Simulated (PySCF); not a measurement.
H$_{4}$F$_{4}$Ga$_{2}$N$_{2}$, singlet, at a GFN2-xTB geometry (such geometries of metal compounds can be far from the true shape); DF-CAMB3LYP/STO-3G in PySCF.

The PySCF input:
```python
from pyscf import gto, scf, dft

mol = gto.M(
    atom='''
Ga    1.378272   -0.044728   -0.009360
Ga   -1.378272    0.044728    0.009360
N     0.046470    1.436085   -0.019792
H     0.060170    2.031895   -0.849678
H     0.072050    2.054156    0.793364
F     2.253309   -0.052446    1.485187
F     2.231611   -0.093101   -1.515644
N    -0.046470   -1.436085    0.019792
H    -0.072050   -2.054156   -0.793364
H    -0.060170   -2.031895    0.849678
F    -2.231611    0.093101    1.515644
F    -2.253309    0.052446   -1.485187
''',
    basis='sto-3g',
    charge=0,
    spin=0,
    verbose=4,
)

mf = dft.RKS(mol)
mf.xc = 'camb3lyp'
mf = mf.density_fit(auxbasis='def2-universal-jkfit')
mf.kernel()
```

Question: What does PySCF print? Leave out banner, timings and long lists.

Answer: 
```
PySCF version 2.14.0

[INPUT] verbose = 4
[INPUT] num. atoms = 12
[INPUT] num. electrons = 116
[INPUT] charge = 0
[INPUT] spin (= nelec alpha-beta = 2S) = 0
[INPUT] symmetry False subgroup None
[INPUT] Mole.unit = angstrom
[INPUT] Symbol           X                Y                Z      unit          X                Y                Z       unit  Magmom
[INPUT]  1 Ga     1.378272000000  -0.044728000000  -0.009360000000 AA    2.604556605157  -0.084523670100  -0.017687836526 Bohr   0.0
[INPUT]  2 Ga    -1.378272000000   0.044728000000   0.009360000000 AA   -2.604556605157   0.084523670100   0.017687836526 Bohr   0.0
[INPUT]  3 N      0.046470000000   1.436085000000  -0.019792000000 AA    0.087815573009   2.713807341596  -0.037401459457 Bohr   0.0
[INPUT]  4 H      0.060170000000   2.031895000000  -0.849678000000 AA    0.113704820915   3.839725063873  -1.605658714068 Bohr   0.0
[INPUT]  5 H      0.072050000000   2.054156000000   0.793364000000 AA    0.136154767275   3.881792257132   1.499240677089 Bohr   0.0
[INPUT]  6 F      2.253309000000  -0.052446000000   1.485187000000 AA    4.258136884018  -0.099108576329   2.806596673764 Bohr   0.0
[INPUT]  7 F      2.231611000000  -0.093101000000  -1.515644000000 AA    4.217133606567  -0.175935391923  -2.864152062340 Bohr   0.0
[INPUT]  8 N     -0.046470000000  -1.436085000000   0.019792000000 AA   -0.087815573009  -2.713807341596   0.037401459457 Bohr   0.0
[INPUT]  9 H     -0.072050000000  -2.054156000000  -0.793364000000 AA   -0.136154767275  -3.881792257132  -1.499240677089 Bohr   0.0
[INPUT] 10 H     -0.060170000000  -2.031895000000   0.849678000000 AA   -0.113704820915  -3.839725063873   1.605658714068 Bohr   0.0
[INPUT] 11 F     -2.231611000000   0.093101000000   1.515644000000 AA   -4.217133606567   0.175935391923   2.864152062340 Bohr   0.0
[INPUT] 12 F     -2.253309000000   0.052446000000  -1.485187000000 AA   -4.258136884018   0.099108576329  -2.806596673764 Bohr   0.0

nuclear repulsion = 1158.89732251848
number of shells = 38
number of NR pGTOs = 210
number of NR cGTOs = 70
basis = sto-3g
ecp = {}

******** <class 'pyscf.df.df_jk.DFRKS'> ********
method = DFRKS
initial guess = minao
damping factor = 0
level_shift factor = 0
DIIS = <class 'pyscf.scf.diis.CDIIS'>
diis_start_cycle = 1
diis_space = 8
diis_damp = 0
SCF conv_tol = 1e-09
SCF conv_tol_grad = None
SCF max_cycles = 50
direct_scf = False
XC library pyscf.dft.libxc version 7.1.2
    S. Lehtola, C. Steigemann, M. J. T. Oliveira, and M. A. L. Marques,  SoftwareX 7, 1–5 (2018)
XC functionals = camb3lyp
    T. Yanai, D. P. Tew, and N. C. Handy,  Chem. Phys. Lett. 393, 51 (2004)
radial grids:
    Treutler-Ahlrichs [JCP 102, 346 (1995); DOI:10.1063/1.469408] (M4) radial grids

becke partition: Becke, JCP 88, 2547 (1988); DOI:10.1063/1.454033
pruning grids: <function nwchem_prune>
grids dens level: 3
symmetrized grids: False
atomic radii adjust function: <function treutler_atomic_radii_adjust>
small_rho_cutoff = 0
Set gradient conv threshold to 3.16228e-05
Initial guess from minao.
tot grids = 165896
******** <class 'pyscf.df.df.DF'> ********
auxbasis = def2-universal-jkfit
Create RSH-DF object <pyscf.df.df.DF object> for omega=0.33
******** <class 'pyscf.df.df.DF'> ********
auxbasis = auxmol.basis = def2-universal-jkfit
init E= -4304.39942179689
  HOMO = -0.778728517902523  LUMO = -0.495941287584178  gap/eV = 7.69503
cycle= 1 E= -4308.09634388442  delta_E= -3.7  |g|= 0.766  |ddm|= 4.24
  HOMO = 0.280850252340453  LUMO = 0.285787942416432  gap/eV = 0.13436
cycle= 2 E= -4304.66805016986  delta_E= 3.43  |g|=  4.2  |ddm|= 7.23
  HOMO = 0.100732549902709  LUMO = 0.225395770515697  gap/eV = 3.39226
cycle= 3 E= -4308.4761072072  delta_E= -3.81  |g|= 0.254  |ddm|= 6.01
  HOMO = -0.00610460404471287  LUMO = 0.195703730313204  gap/eV = 5.49148
cycle= 4 E= -4308.49562431158  delta_E= -0.0195  |g|= 0.141  |ddm|= 0.56
  HOMO = -0.0470553813692785  LUMO = 0.189148515891803  gap/eV = 6.42744
cycle= 5 E= -4308.50180060332  delta_E= -0.00618  |g|= 0.0376  |ddm|=  0.2
  HOMO = -0.0581023375524405  LUMO = 0.190900577662273  gap/eV = 6.77571
cycle= 6 E= -4308.50235970784  delta_E= -0.000559  |g|= 0.0106  |ddm|= 0.0742
  HOMO = -0.0601662166055026  LUMO = 0.189698772755284  gap/eV = 6.79917
cycle= 7 E= -4308.50247563035  delta_E= -0.000116  |g|= 0.00314  |ddm|= 0.0509
  HOMO = -0.0596407820451068  LUMO = 0.189857693771149  gap/eV = 6.78920
cycle= 8 E= -4308.50250902412  delta_E= -3.34e-05  |g|= 0.00157  |ddm|= 0.0432
  HOMO = -0.0603471484335805  LUMO = 0.189829598361198  gap/eV = 6.80766
cycle= 9 E= -4308.50251226385  delta_E= -3.24e-06  |g|= 0.00021  |ddm|= 0.0134
  HOMO = -0.0603051421496576  LUMO = 0.189834665398273  gap/eV = 6.80665
cycle= 10 E= -4308.50251241636  delta_E= -1.53e-07  |g|= 8.29e-05  |ddm|= 0.00299
  HOMO = -0.0603176965056928  LUMO = 0.189838065863382  gap/eV = 6.80709
cycle= 11 E= -4308.50251244385  delta_E= -2.75e-08  |g|= 3.13e-05  |ddm|= 0.00121
  HOMO = -0.0603196357361078  LUMO = 0.189838368819644  gap/eV = 6.80715
cycle= 12 E= -4308.50251244847  delta_E= -4.63e-09  |g|= 9.91e-06  |ddm|= 0.000567
  HOMO = -0.0603177159214864  LUMO = 0.189838509614431  gap/eV = 6.80710
cycle= 13 E= -4308.50251244884  delta_E= -3.67e-10  |g|= 2.17e-06  |ddm|= 0.000155
  HOMO = -0.0603183177043344  LUMO = 0.189838342304262  gap/eV = 6.80711
Extra cycle  E= -4308.50251244884  delta_E= -9.09e-13  |g|= 1.19e-06  |ddm|= 1.06e-05
converged SCF energy = -4308.50251244884
```
